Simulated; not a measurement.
Reactions of `Cl[B](Cl)[GeH3]`.

Computed with an electronic-structure code on PBE0-D4/def2-TZVP structures; ΔE is electronic, products minus reactants. CCSD(T)/CBS adds triple-zeta CCSD(T) − MP2 to the extrapolated MP2 energy (def2 sets, frozen cores). This one scheme is used for every species. Functionals use def2-TZVPP. def2 core potentials past Kr. For Br, Ge, I outer-core shells are correlated without core-valence functions, which leaves a few kJ/mol of doubt a bond. Scalar relativity is left out up to krypton. One conformer a species, not always the lowest.

```tsv
reaction	ωB97X-V (kJ/mol)	MP2/CBS(def2) (kJ/mol)	CCSD/CBS(def2) (kJ/mol)
`Cl[B](Cl)[GeH3]` + `ClBCl` → `ClB(Cl)B(Cl)Cl` + GeH₄	4	9	8
`Cl[B](Cl)[GeH3]` + CH₃OH → `C[O][GeH3]` + `ClBCl`	-33	-29	-28
`Cl[B](Cl)[GeH3]` + HBr → `ClB(Cl)Br` + GeH₄	-72	-78	-70
`Cl[B](Cl)[GeH3]` + `CCN` → `NC[CH2][GeH3]` + `ClBCl`	11	7	9
`Cl[B](Cl)[GeH3]` + H₂S → `[SH][GeH3]` + `ClBCl`	-52	-52	-49
`Cl[B](Cl)[GeH3]` + HI → `ClB(Cl)I` + GeH₄	-56	-70	-56
`Cl[B](Cl)[GeH3]` + `NB(O)F` → `NB(F)[O][GeH3]` + `ClBCl`	-48	-42	-43
`Cl[B](Cl)[GeH3]` + `CNC` → `C[N](C)[GeH3]` + `ClBCl`	-6	-11	-6
`Cl[B](Cl)[GeH3]` + `CSS` → `CS[S][GeH3]` + `ClBCl`	-54	-60	-54
`Cl[B](Cl)[GeH3]` + `N=C=O` → `O=C=NB(Cl)Cl` + GeH₄	-105	-104	-100
```

(1) Give the CCSD(T)/CBS values in the same order. (Estimate.)

Largest T1 diagnostic: 0.018, for `N=C=O`.

Answers

(1) The program gave: 8, -26, -70, 10, -48, -58, -41, -5, -54, -98 kJ/mol.

Wall-clock times of runs on species here (2 to 13 atoms): PBE0-D4/def2-TZVPP single point (22 runs), 0.25 to 3.9 s each; PBE0-D4/def2-TZVP vibrational analysis (20 runs), 2.9 s to 3.8 min each. They ran on 2 to 4 threads of various AMD EPYC, Arm Neoverse and Intel Xeon processors (where recorded). Some hosts were shared, and the program was a development build.
